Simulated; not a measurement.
Values are calculated unless marked as measured or tabulated.
All-electron atom: Pu LXXVII in [Ar]. Code: a radial shooting solver on a logarithmic mesh with Libxc functionals. Model: scalar-relativistic Kohn-Sham, exchange-only LDA, spin-polarised, spherical densities, point nucleus.

Normalised radial functions P(r) = r R(r), r in bohr:

| r | 2s |
|---|---|
| 0.0009127 | 1.1925 |
| 0.001257 | 1.4455 |
| 0.001731 | 1.7243 |
| 0.002384 | 2.0099 |
| 0.003283 | 2.2652 |
| 0.004557 | 2.4284 |
| 0.006275 | 2.3921 |
| 0.008642 | 2.0341 |
| 0.0119 | 1.2250 |
| 0.01639 | -0.0943 |
| 0.02257 | -1.7935 |
| 0.03108 | -3.4431 |
| 0.04315 | -4.3797 |
| 0.05942 | -4.0299 |
| 0.08183 | -2.6342 |
| 0.1127 | -1.1252 |
| 0.1552 | -0.2748 |
| 0.2137 | -0.0316 |
| 0.2943 | -0.0013 |
| 0.4086 | 0.0000 |

2s: eigenvalue -29590 eV, 1 radial node at r = 0.0161 bohr, <r> = 0.0551 bohr, 90 % of the charge inside 0.0860 bohr.

The calculation behind this took 0.13 s of wall time on one thread (processor not recorded).
